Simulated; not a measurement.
Reactions of CH$_{4}$AlCl$_{2}$N, SMILES `C[NH][Al]([Cl])[Cl]`.

Computed with an electronic-structure code on PBE0-D4/def2-TZVP structures; ΔE is electronic, products minus reactants. CCSD(T)/CBS adds triple-zeta CCSD(T) − MP2 to the extrapolated MP2 energy (def2 sets, frozen cores). This one scheme is used for every species. Open shells (•) are unrestricted, without spin–orbit coupling. One conformer a species, not always the lowest.

(1) Order these by ΔE at CCSD(T)/CBS, lowest first. (Best estimate.)
A. `C[NH][Al]([Cl])[Cl]` + `N=C=O` → `O=C=[N][Al]([Cl])[Cl]` + CH₃NH₂
B. `C[NH][Al]([Cl])[Cl]` + `O[SiH3]` → `[SiH3][O][Al]([Cl])[Cl]` + CH₃NH₂
C. `C[NH][Al]([Cl])[Cl]` → `[Cl][Al][Cl]`• + `C[NH]`•
D. `C[NH][Al]([Cl])[Cl]` + `N=C(O)Cl` → `C/N=C(/O)Cl` + `[NH2][Al]([Cl])[Cl]`
E. `C[NH][Al]([Cl])[Cl]` + `C=C[SiH2]N` → `C[NH][AlH][Cl]` + `C=C[SiH](N)Cl`
F. `C[NH][Al]([Cl])[Cl]` + H₂ → `C[NH][AlH][Cl]` + HCl

Largest T1 diagnostic: 0.018, for `N=C=O`.

## Answers

(1) B (-0.64 eV), A (-0.43 eV), D (-0.20 eV), E (+0.41 eV), F (+1.46 eV), C (+4.56 eV).

Wall times of runs on species here: PBE0-D4/def2-TZVP vibrational analysis (16 runs), 0.15 s to 5.3 min each. They ran on 2 to 4 threads of various AMD EPYC and Arm Neoverse processors (where recorded), plus one NVIDIA H100 GPU for one of the runs. Some shared hosts and GPUs; development build.
